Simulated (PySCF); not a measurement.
In(H)2(Me)(PH3) (CH8InP), SMILES P.[CH3][InH2] (of its parts, which are bonded in the computed structure), neutral, multiplicity 1.

Geometry: B3LYP-D3(BJ)/def2-SVP. The structure was generated by enumeration; whether it is a known compound was not checked. The def2 effective core potentials stand for the cores of In; spin–orbit coupling is left out.

Method: B3LYP-D3(BJ)/def2-SVP (PySCF).

Frequencies are harmonic and unscaled.

| mode | ν (cm⁻¹) | IR (km/mol) | moving atoms (share of kinetic energy) |
|---|---|---|---|
| 1 | 57 | 0.0 | H 96 % |
| 2 | 60 | 0.3 | C 46 %, H 34 %, P 11 %, In 9 % |
| 3 | 75 | 0.0 | H 99 % |
| 4 | 135 | 8.2 | P 69 %, In 23 %, H 8 % |
| 5 | 167 | 0.0 | H 97 % |
| 6 | 253 | 4.6 | H 83 %, P 13 % |
| 7 | 326 | 37.2 | H 96 % |
| 8 | 393 | 0.7 | H 93 % |
| 9 | 474 | 48.1 | C 67 %, H 21 %, In 12 % |
| 10 | 507 | 146.1 | H 96 % |
| 11 | 608 | 149.1 | H 97 % |
| 12 | 693 | 128.7 | H 84 %, C 15 % |
| 13 | 724 | 63.7 | H 83 %, C 16 % |
| 14 | 998 | 92.5 | H 92 % |
| 15 | 1122 | 7.9 | H 98 % |
| 16 | 1123 | 10.3 | H 98 % |
| 17 | 1180 | 0.0 | H 82 %, C 17 % |
| 18 | 1439 | 0.7 | H 95 % |
| 19 | 1439 | 0.3 | H 95 % |
| 20 | 1714 | 336.2 | H 99 % |
| 21 | 1724 | 159.6 | H 100 % |
| 22 | 2424 | 38.2 | H 98 % |
| 23 | 2446 | 26.8 | H 97 % |
| 24 | 2448 | 27.2 | H 97 % |
| 25 | 3032 | 18.3 | H 97 % |
| 26 | 3126 | 9.7 | H 91 %, C 9 % |
| 27 | 3138 | 12.2 | H 90 %, C 10 % |
